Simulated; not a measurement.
Reaction (formal exchange of groups at the Si–F bond): `O=C[SiH2][SiH2]F` + `[AlH3]` → `O=C[SiH2][SiH2][AlH2]` + H–F

Gas-phase electronic energies from the program, PBE0-D4/def2-TZVP geometries. CCSD(T)/CBS adds triple-zeta CCSD(T) − MP2 to the extrapolated MP2 energy (def2 sets, frozen cores). This one scheme is used for every species. Functionals use def2-TZVPP. Each species was taken in one conformer, which may not be the lowest.

CCSD(T)/CBS gives +1.02 eV.

Another level gave +1.14 eV. Which?
A. r2SCAN/def2-TZVPP
B. PBE0-D4/def2-TZVPP
C. B2PLYP/def2-TZVPP
D. CCSD(T)/def2-TZVPP

C. B2PLYP 1.14, PBE0-D4 0.83, CCSD(T)/def2-TZVPP 1.02, r2SCAN 0.98 eV.

Largest T1 diagnostic among the species: 0.016.

In def2-TZVPP, CCSD(T) changes the Hartree–Fock value by −0.40 eV (the triples alone add −0.06 eV) and MP2 changes it by −0.35 eV. The D4 term adds −0.05 eV with B3LYP and −0.03 eV with PBE0; it sums over pairs of atoms, weighted by their polarisabilities, and B3LYP, whose exchange is more repulsive, gets the larger term.

B3LYP here is the variant with VWN-RPA as its local correlation; programs differ in this.

CCSD(T)/CBS has its own doubt, a few kJ/mol and more with outer-core shells, so smaller differences from it don't rank the levels.

Wall-clock times of runs on species here (2 to 12 atoms): PBE0-D4/def2-TZVPP single point (4 runs), 0.15 to 4.4 s each; CCSD(T)/def2-TZVPP single point (4 runs), 0.25 s to 3.5 min each. They ran on 2 to 4 threads of Arm Neoverse V1 (where recorded). Some hosts were shared, so the times are rough. The program was a development build.
